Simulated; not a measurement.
Consider the formal exchange of groups at a C–O bond: `CCB(O)OC` + `F[SiH2]N[SiH3]` → `C[SiH2]N[SiH2]F` + `CCB(O)O`.

Calculated with an electronic-structure code (gas phase, PBE0-D4/def2-TZVP geometries, no zero-point term in ΔE). CCSD(T)/CBS adds triple-zeta CCSD(T) − MP2 to the extrapolated MP2 energy (def2 sets, frozen cores). This one scheme is used for every species. DFT in def2-TZVPP. Each species was taken in one conformer, which may not be the lowest.

| species | ωB97X-V energy (Eh) |
| --- | --- |
| `CCB(O)OC` | -295.17246 |
| `F[SiH2]N[SiH3]` | -737.24994 |
| `C[SiH2]N[SiH2]F` | -776.58532 |
| `CCB(O)O` | -255.87415 |

Problem. Work out ΔE.

Solution. ΔE = (-776.58532) + (-255.87415) − (-295.17246) − (-737.24994) = -0.03707 Eh = -1.01 eV. CCSD(T)/CBS gives -1.08 eV.

Largest T1 diagnostic among the species: 0.011.

In def2-TZVPP, CCSD(T) changes the Hartree–Fock value by −0.12 eV (the triples alone add −0.01 eV) and MP2 changes it by −0.19 eV.

Wall times of runs on species here: PBE0-D4/def2-TZVP vibrational analysis (2 runs), 46 s to 4.5 min each. They ran on 2 to 4 threads of AMD EPYC 7R13 or Intel Xeon at 2.5 GHz, plus one NVIDIA H100 GPU for one of the runs. Shared hosts and GPUs; development build.
